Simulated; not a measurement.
Consider the formal exchange of groups at the Al–O bond: `[AlH2][O]C[SeH]` + `CC1C=COC1` → `[AlH2][CH]1C=COC1` + `COC[SeH]`.

Computed with an electronic-structure code on PBE0-D4/def2-TZVP structures; ΔE is electronic, products minus reactants. CBS: MP2 limit from def2 TZ/QZ plus the TZ coupled-cluster correction, frozen cores. Functionals use def2-TZVPP. For Se outer-core shells are correlated without core-valence functions, which leaves a few kJ/mol of doubt a bond. Scalar relativity is left out up to krypton. Each species was taken in one conformer, which may not be the lowest. Close contacts that the SMILES don't draw, and that count in the energies: Se···Al 2.66 Å in `[AlH2][O]C[SeH]`.

```tsv
level	ΔE (kcal/mol)	difference from CCSD(T)/CBS
r2SCAN-D4	47.9	-1.8
PBE0-D4	47.3	-2.4
B2PLYP	48.7	-1.0
PBE	45.5	-4.2
PBE0	47.2	-2.5
MP2/def2-TZVPP	49.6	-0.1
SCS-MP2/def2-TZVPP	49.8	0.1
CCSD/def2-TZVPP	49.7	0.0
MP2/def2-QZVPP	50.0	0.3
HF/CBS(def2)	51.4	1.7
CCSD(T)/CBS	49.7	0
```

Largest T1 diagnostic among the species: 0.013.

In def2-TZVPP, CCSD(T) changes the Hartree–Fock value by −2.2 kcal/mol (the triples alone add −0.7 kcal/mol) and MP2 changes it by −1.7 kcal/mol. From PBE to PBE0 (25 % exact exchange), in def2-TZVPP and without D4, ΔE moves by +1.7 kcal/mol.

CCSD(T)/CBS has its own doubt, a few kJ/mol and more with outer-core shells, so smaller differences from it don't rank the levels.

Wall times of runs on species here (9 to 14 atoms): PBE0-D4/def2-TZVPP single point (4 runs), 1.9 to 4.3 s each; MP2/def2-QZVPP single point (4 runs), 16 to 41 s each; PBE0-D4/def2-TZVP relaxation (4 runs), 16 to 32 s each; CCSD(T)/def2-TZVPP single point (4 runs), 66 s to 19 min each. They ran on 4 threads of various Arm Neoverse and Intel Xeon processors. The hosts were shared, so the times are rough. The program was a development build.
